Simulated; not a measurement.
Reactions of CH$_{6}$BFGe (`B[CH2][GeH2][F]`).

Computed with an electronic-structure code on PBE0-D4/def2-TZVP structures; ΔE is electronic, products minus reactants. CCSD(T)/CBS adds triple-zeta CCSD(T) − MP2 to the extrapolated MP2 energy (def2 sets, frozen cores). This one scheme is used for every species. Functionals use def2-TZVPP. Triplets are unrestricted, without spin–orbit coupling. For Ga, Ge outer-core shells are correlated without core-valence functions, which leaves a few kJ/mol of doubt a bond. Scalar relativity is left out up to krypton. Each species was taken in one conformer, which may not be the lowest.

```csv
reaction,ωB97X-V (eV)
`B[CH2][GeH2][F]` + `C=CO[SiH2][SiH3]` → `B[CH2][GeH2][SiH3]` + `C=CO[SiH2]F`,-1.09
`B[CH2][GeH2][F]` + `[GaH2][GeH3]` → `[F][GeH2][GaH2]` + `B[CH2][GeH3]`,0.12
`B[CH2][GeH2][F]` + `[SiH3][SiH2]N[SiH2]Cl` → `BN([SiH2][SiH3])[SiH2]Cl` + `[CH3][GeH2][F]`,-1.08
`B[CH2][GeH2][F]` → `C[B](F)[GeH3]`,-0.79
`B[CH2][GeH2][F]` + HCl → `B[CH2][GeH2][Cl]` + H–F,-0.11
`B[CH2][GeH2][F]` + H₂ → `[CH3][GeH2][F]` + BH₃,0.00
`B[CH2][GeH2][F]` + NH₃ → `[NH2][GeH2][F]` + `BC`,-0.17
`B[CH2][GeH2][F]` + silanol → `[F][GeH2][O][SiH3]` + `BC`,-0.52
`B[CH2][GeH2][F]` → `[BH2][GeH2][F]` + `[CH2]` (triplet),5.31
`B[CH2][GeH2][F]` + `C=CC[SiH3]` → `BC(=C)C[SiH3]` + `[CH3][GeH2][F]`,-0.05
```

Task: Give the CCSD(T)/CBS values in the same order. (Estimate.)

Result: The calculation gave: -1.24, 0.12, -1.09, -0.78, -0.19, 0.05, -0.10, -0.45, 5.24, -0.05 eV.

Largest T1 diagnostic: 0.013, for `C=CO[SiH2][SiH3]`.

Wall-clock times of runs on species here (2 to 15 atoms): PBE0-D4/def2-TZVPP single point (25 runs), 0.05 to 8 s each on 2 to 4 threads, plus one NVIDIA H100 GPU for one of the runs; PBE0-D4/def2-TZVP vibrational analysis (21 runs), 0.15 s to 11 min each on 2 to 4 threads. They ran on various AMD EPYC, Arm Neoverse and Intel Xeon processors (where recorded). Some hosts and some GPUs were shared with other jobs. The program was a development build.
